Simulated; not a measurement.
The numbers below are computed, except where a source is named.
All-electron atom: F4+ in 1s1 2s2 2p1 3p1 (not the ground configuration).

Code: a radial shooting solver on a logarithmic mesh with Libxc functionals. Model: scalar-relativistic Kohn-Sham, exchange-only r2SCAN, spin-polarised, spherical densities, finite nucleus; open shells are filled with parallel spins first; meta-GGA in the generalised Kohn-Sham scheme; Fermi nuclear charge, rms radius 2.8976 fm.

Energy parts (eV):
| part | energy |
|---|---|
| total | -1730.023 |
| kinetic | 1733.165 |
| electron-nucleus | -3753.475 |
| Hartree | 435.993 |
| exchange | -145.707 |

Orbitals (lengths in bohr, moments of r in powers of bohr; <r^-3> diverges for s and p1/2):
orbital  occ.  eigenvalue (eV)  <r^-3>     <r>
1s up       1        -899.9631       -  0.1686
1s down     0        -786.1038       -  0.1692
2s up       1        -143.1567       -  0.7596
2s down     1        -134.6669       -  0.7841
2p up       1        -127.6880   19.96  0.6724
2p down     0        -108.7304   11.95  0.7645
3s up       0         -46.3003       -   2.052
3p up       1         -41.4507   3.458   2.054
3d up       0         -34.4140  0.4719   1.934

The highest occupied level is 3p up at -41.451 eV. The configuration is held as typed, so some empty levels lie below it. Summed over all electrons, <r^2> = 6.810 bohr^2, which gives a Langevin (diamagnetic) susceptibility term of -5.39 x 10^-6 cm^3/mol. The density falls to 0.001 e/bohr^3 at r = 3.24 bohr. The spin density at the nucleus is 238.4 e/bohr^3 (1s 237.1, 2s 1.3). The electron density at the nucleus is 279.9 e/bohr^3 (large components only). Spin moment in Bohr magnetons: 3.

Run time: the calculation behind this took 0.16 s of wall time on one thread (processor not recorded).
